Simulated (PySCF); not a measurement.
**[Fe(NCO)4]2-: what the settings change**

[Fe(NCO)4]2-: Fe(II) (d6), charge -2. The structure is a PBE0-D3(BJ)/def2-SVP, IEF-PCM water geometry optimised for multiplicity 5; coordination tetrahedral, point group D2d, metal–donor distances 2.01 Å.

```
13

Fe    0.000    0.000    0.000
N     1.193    1.193    1.087
C     1.898    1.898    1.735
O     2.606    2.606    2.393
N     1.193   -1.193   -1.087
C     1.898   -1.898   -1.735
O     2.606   -2.606   -2.393
N    -1.193   -1.193    1.087
C    -1.898   -1.898    1.735
O    -2.606   -2.606    2.393
N    -1.193    1.193   -1.087
C    -1.898    1.898   -1.735
O    -2.606    2.606   -2.393
```

Method (PySCF 2.14, density fitting): CASSCF(6,5) with orbitals averaged over all microstates of the shell, strongly contracted NEVPT2 on the averaged canonical orbitals; basis x2c-TZVPall on the metal, x2c-SVPall elsewhere; spin-free X2C; IEF-PCM water; spin-orbit coupling by state interaction with the mean-field operator over all roots.

Base run: NEVPT2 ground state 5A1 (from 5E), next 5B1 (from 5E) at 463, then 5E (from 5T2) at 4233 cm⁻¹, 10Dq(CASSCF) 3933, B(CASSCF) 1098, ζ 396 cm⁻¹, D 9.03 cm⁻¹, g 1.998 2.133 2.133, μeff(300 K) 5.17 μB.

(1) What happens with orbitals averaged over the highest spin alone?

NEVPT2 lifts 5E (from 5T2) from 3621 to 4233 cm⁻¹; on the d shell alone such lifts tend to overshoot.

Answers

(1) NEVPT2 ground state 5A1 (from 5E), next 5B1 (from 5E) at 457, then 5E (from 5T2) at 4114 cm⁻¹, 10Dq(CASSCF) 3902, B(CASSCF) 1124, ζ 403 cm⁻¹, D 9.46 cm⁻¹, g 1.997 2.140 2.140, μeff(300 K) 5.19 μB.

Cost: of two timed runs behind this (inputs of 13 atoms), the shorter needed 35 s of wall time and the longer 37 s, on one thread of Arm Neoverse V1. The hosts were shared, so the times are rough.
